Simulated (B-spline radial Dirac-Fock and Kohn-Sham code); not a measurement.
**Ra: non-radiative channels of the L2 vacancy**

System: the free radium atom in the configuration 1s2 2s2 2p6 3s2 3p6 3d10 4s2 4p6 4d10 4f14 5s2 5p6 5d10 6s2 6p6 7s2.

The run's input, task.json:

```json
{"items": [{
  "Z": 88,
  "q": 0,
  "cfg": [[1, 0, 2], [2, 0, 2], [2, 1, 6], [3, 0, 2], [3, 1, 6], [3, 2, 10], [4, 0, 2], [4, 1, 6], [4, 2, 10], [4, 3, 14], [5, 0, 2], [5, 1, 6], [5, 2, 10], [6, 0, 2], [6, 1, 6], [7, 0, 2]],
  "A": 226,
  "rrms": 5.7211,
  "do": ["binding", "quiet", "decay"],
  "holes": ["K", "L1", "L2", "L3", "M1", "M2", "M3", "M4", "M5", "N1", "N2", "N3", "N4", "N5", "N6", "N7"]
}]}
```

Launch: `python xray_run.py task.json out`

The computed values come from an atomic code on a B-spline grid: a relativistic independent-particle model: LDA orbitals of the hole state, radiative multipoles to third order, Auger rates from the Coulomb interaction with a continuum orbital, Dirac-Fock energies. Kinetic energies are configuration averages from the vacuum level; the two-hole energies are estimated from single-hole states.

```
transition  kinetic energy (eV)  width (meV)  share (%)
   L2-L3N2               1915.8          235        6.0
   L2-L3N3               2101.1         55.6        1.4
   L2-L3N4               2343.3          274        7.0
   L2-L3N5               2379.1         69.9        1.8
   L2-L3O2               2808.7         48.7        1.3
   L2-L3O4               2939.9         46.6        1.2
   L2-M1M2               9082.6          129        3.3
   L2-M2M2               9401.6          126        3.2
   L2-M2M3              10113.9          329        8.5
   L2-M2M4              10655.7          154        4.0
   L2-M2M5              10789.0          233        6.0
   L2-M3M4              11350.3          188        4.8
   L2-M4M4              11881.7          140        3.6
   L2-M4M5              12024.1          575       14.8
   L2-M2N2              12878.8         53.2        1.4
   L2-M2N3              13059.1         80.9        2.1
   L2-M2N4              13302.5         36.2        0.9
   L2-M2N5              13336.4         54.7        1.4
   L2-M3N2              13574.9         55.0        1.4
   L2-M3N4              14001.0         36.8        0.9
   L2-M4N3              14298.5         43.3        1.1
   L2-M4N4              14542.9         54.7        1.4
   L2-M4N5              14575.5          123        3.2
   L2-M5N4              14684.0         90.7        2.3
```

The listed channels hold 83 % of the non-radiative rate. Summed by principal shells, of 3.89 eV in all: LMM 50.3 %, LMN 21.2 %, LLN 17.7 %, LMO 3.8 %, LLO 3.2 %, LNN 2.1 %.
